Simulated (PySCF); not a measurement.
## SMILES C[S][Mo](=[NH])(=[NH])[S]C, C2H8MoN2S2: shieldings with and without spin–orbit coupling

Cartesian coordinates in Å; atom numbers follow the order of the lines, from 1:
```xyz
15

Mo    0.8186    0.2768    0.2338
N     1.4122    0.2430    1.8525
H     2.1056    0.3542    2.5901
N     1.9668    0.8076   -0.9382
H     2.8684    1.1469   -1.2684
S    -0.9877    1.7455    0.2703
C    -1.3078    1.9203   -1.5176
H    -0.4632    2.4215   -2.0097
H    -2.2137    2.5323   -1.6288
H    -1.4781    0.9420   -1.9879
S     0.2456   -1.8722   -0.4515
C    -0.6190   -2.5362    1.0090
H     0.0578   -2.5604    1.8739
H    -0.9322   -3.5606    0.7631
H    -1.5060   -1.9366    1.2535
```

Calculated values (PySCF integrals, density fitting): GIAO shieldings, PBE0/pcSseg-1 (x2c-TZVPall-2c with s functions decontracted on Mo, pcSseg-1 with s functions decontracted on S), isolated molecule, finite nuclei, structure from PBE0-D3(BJ)/def2-SVP.

Equivalent atoms are averaged.

Isotropic shieldings, scalar-relativistic X2C:
```
                atoms  σ (ppm)
                  Mo1    -1262
               S6/S11    258.2
                N2/N4   -205.8
               C7/C12    158.0
                H3/H5    20.53
H8/H9/H10/H13/H14/H15    28.48
```

Question: Give the shieldings of the two-component calculation and the changes.

Answer: 
| atoms | place against the nearest atom past Zn | spin change | σ, full (ppm) |
| --- | --- | --- | --- |
| Mo1 | itself | +437 | -825 |
| S6/S11 | bonded | +33.9 | 292.0 |
| N2/N4 | bonded | -6.4 | -212.2 |
| C7/C12 | 2 bonds away | +2.4 | 160.4 |
| H3/H5 | 2 bonds away | -0.86 | 19.66 |
| H8/H9/H10/H13/H14/H15 | 3 bonds away | -0.20 | 28.29 |

Spin change: spin–orbit X2C less spin-free X2C; at a heavy nucleus it also holds the spin-dependent field terms, which shield all compounds of the element alike (a few ppm at F already). Among H and C the largest spin change is at C7/C12 (2 bonds away): shielded by 2.4 ppm, so its chemical shift falls against a spin-free estimate.

Question: How much does spin–orbit coupling lower the total energy, and what happens to the HOMO–LUMO gap?

Answer: With screened-nuclear spin–orbit coupling the energy falls by 7.2 eV, nearly all of it in the cores of the heavy atoms; the gap stays at 4.56 eV.

Of two timed runs behind this (inputs of 15 atoms), the shorter took 2.2 min of wall time and the longer 8.5 min, on one thread of Arm Neoverse V1. The hosts were shared with other jobs, which can slow a run.
